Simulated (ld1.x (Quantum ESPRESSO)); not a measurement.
Building the ultrasoft potential for mercury (LDA (PZ), scalar-relativistic).

```
Element                 : Hg (Z = 80)
Generator               : ld1.x (Quantum ESPRESSO) 7.5
Type                    : ultrasoft
Functional              : LDA (PZ)
Relativity              : scalar-relativistic
Frozen core             : [Xe] 4f14
Valence charge          : 12
Reference configuration : 5d10 6s1.5 6p0 (charge +0.5)
Partial waves           : 6s (bound): rcut 1.55, rcutus 1.90 bohr; 6s channel at -0.35 Ry: rcut 1.55, rcutus 1.90 bohr; 6p (bound, empty): rcut 2.00, rcutus 2.20 bohr; 6p channel at 0.1 Ry: rcut 2.00, rcutus 2.20 bohr; 5d (bound): rcut 0.45, rcutus 0.50 bohr; 5d channel at -0.75 Ry: rcut 0.45, rcutus 0.50 bohr
Local potential         : all-electron potential smoothed inside 0.70 bohr (lloc = -1)
Core correction         : none
Augmentation charge     : PSQ, radius 0.45 bohr
```

All-electron outer shells of the reference configuration (LDA (PZ), scalar-relativistic, ld1.x):

```csv
shell,level (eV),outermost node (bohr),outermost maximum (bohr)
4f,-100.74,–,0.37
5p,-71.19,0.51,0.92
5d,-14.45,0.55,1.17
6s,-11.02,1.08,2.16
6p,-4.28,1.27,2.98
```

Q: Does this generation succeed?

A: No. ld1.x (Quantum ESPRESSO) 7.5 stopped with "compute_chi: chi too large beyond r_c": the function χ = (ε − T − V_loc)φ does not vanish beyond the cutoff radius. The 5d radius of 0.50 bohr lies inside the outermost node of the all-electron wave at 0.55 bohr.

The run behind this lasted 0.18 s of wall time on one thread (processor not recorded).
